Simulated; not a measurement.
`B[CH2][GaH2]` + ethanol → `BOCC` + `[CH3][GaH2]`  (ligand exchange at a B–C bond)

Calculated with an electronic-structure code (gas phase, PBE0-D4/def2-TZVP geometries, no zero-point term in ΔE). CCSD(T)/CBS is the MP2 limit (def2-TZVPP, def2-QZVPP) plus CCSD(T) − MP2 in def2-TZVPP, frozen cores. For Ga outer-core shells are correlated without core-valence functions, which leaves a few kJ/mol of doubt a bond. Scalar relativity is left out up to krypton. Each species was taken in one conformer, which may not be the lowest.

`B[CH2][GaH2]`:

Z-matrix (Å, degrees):
```
C
Ga 1 2.011
B 1 1.513 2 101.7
H 1 1.090 2 104.3 3 123.1
H 1 1.095 2 100.6 3 -119.7
H 2 1.567 1 119.2 3 77.0
H 2 1.567 1 118.2 3 -107.0
H 3 1.200 1 120.8 2 91.1
H 3 1.200 1 120.6 2 -83.7
```

`CCO`:

Cartesian coordinates in Å:
```
C -0.692 -0.590 0.088
C 0.160 0.643 -0.124
O 1.458 0.514 0.419
H -1.702 -0.435 -0.299
H -0.761 -0.831 1.151
H -0.268 -1.455 -0.431
H -0.285 1.502 0.385
H 0.207 0.892 -1.194
H 1.883 -0.241 0.005
```

`BOCC`:

Z-matrix (Å, degrees):
```
C
O 1 1.421
C 1 1.509 2 110.2
H 1 1.095 2 109.5 3 122.6
H 1 1.094 2 107.0 3 -120.3
B 2 1.339 1 122.3 3 -115.4
H 3 1.092 1 110.8 2 63.5
H 3 1.092 1 110.7 2 -56.7
H 3 1.093 1 110.1 2 -176.6
H 6 1.197 2 117.0 1 179.4
H 6 1.204 2 120.2 1 -0.6
```

`[CH3][GaH2]`:

Z-matrix (Å, degrees):
```
C
Ga 1 1.966
H 1 1.092 2 111.3
H 1 1.096 2 108.8 3 117.6
H 1 1.090 2 112.4 3 -123.0
H 2 1.574 1 121.1 3 142.3
H 2 1.575 1 120.1 3 -38.7
```

| species | CCSD(T)/CBS(def2) energy (Eh) |
| --- | --- |
| `B[CH2][GaH2]` | -1990.36717 |
| `CCO` | -154.88256 |
| `BOCC` | -180.31191 |
| `[CH3][GaH2]` | -1964.98082 |

**Question.** Work out ΔE.

**Answer.** ΔE = (-180.31191) + (-1964.98082) − (-1990.36717) − (-154.88256) = -0.04300 Eh = -112.9 kJ/mol.

Largest T1 diagnostic among the species: 0.013.

At CCSD(T), def2-SVP lies −20.0 kJ/mol from the extrapolated value and def2-TZVPP −1.8 kJ/mol. In def2-TZVPP, CCSD(T) changes the Hartree–Fock value by +8.9 kJ/mol (the triples alone add +0.6 kJ/mol) and MP2 changes it by +9.7 kJ/mol.

Wall times of runs on species here (7 to 11 atoms): PBE0-D4/def2-TZVPP single point (4 runs), 1.6 to 2.4 s each; CCSD(T)/def2-SVP single point (4 runs), 1.4 to 2.9 s each; PBE0-D4/def2-TZVP relaxation (4 runs), 9.5 to 19 s each; MP2/def2-QZVPP single point (4 runs), 9 to 15 s each; CCSD(T)/def2-TZVPP single point (4 runs), 17 to 57 s each; PBE0-D4/def2-TZVP vibrational analysis (4 runs), 51 to 85 s each. They ran on 2 to 4 threads of Arm Neoverse V1 or Arm Neoverse V2 (where recorded). Some hosts were shared, and the program was a development build.
